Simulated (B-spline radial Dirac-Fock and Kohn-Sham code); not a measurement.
1s emission of Fm⁵⁺

System: the Fm⁵⁺ ion, configuration [Rn] 5f9.

Level of theory: one-electron (LDA, Dirac) transition rates at Dirac-Fock energies; a B-spline atomic structure program.

```
        line  multipole  energy (eV)  width (meV)  share (%)
        K-L1         M1     114333.6          277      0.219
  Kα2 (K-L2)         E1     115277.2        38500       30.4
  Kα1 (K-L3)         E1     121051.6        59100       46.7
        K-M1         M1     134702.2         89.5     0.0707
  Kβ3 (K-M2)         E1     135132.0         6820       5.39
  Kβ1 (K-M3)         E1     136501.9        13700       10.8
Kβ5'' (K-M4)         E2     137162.6          290      0.229
 Kβ5' (K-M5)         E2     137422.9          313      0.247
        K-N1         M1     139958.7         27.0     0.0213
Kβ2'' (K-N2)         E1     140158.1         1750       1.38
 Kβ2' (K-N3)         E1     140533.2         3710       2.93
        K-N4         E2     140846.0         90.6     0.0716
        K-N5         E2     140912.7         98.7     0.0780
        K-O2         E1     141545.4          458      0.361
        K-O3         E1     141641.4          971      0.767
        K-O4         E2     141767.1         21.5     0.0170
        K-O5         E2     141781.6         23.2     0.0183
        K-P2         E1     141892.7         91.0     0.0719
        K-P3         E1     141911.5          184      0.145
```

The listed lines hold 100.0 % of the radiative rate. The radiative width is 127 eV in the length form and 130 eV in the velocity form; the two differ because the transition energies are not eigenvalue differences of the potential that gave the orbitals. Kα2/Kα1 is 0.652 and Kβ/Kα is 0.294.

Values without a named source are computed, but for edge energies of neutral atoms, which are taken from tables.
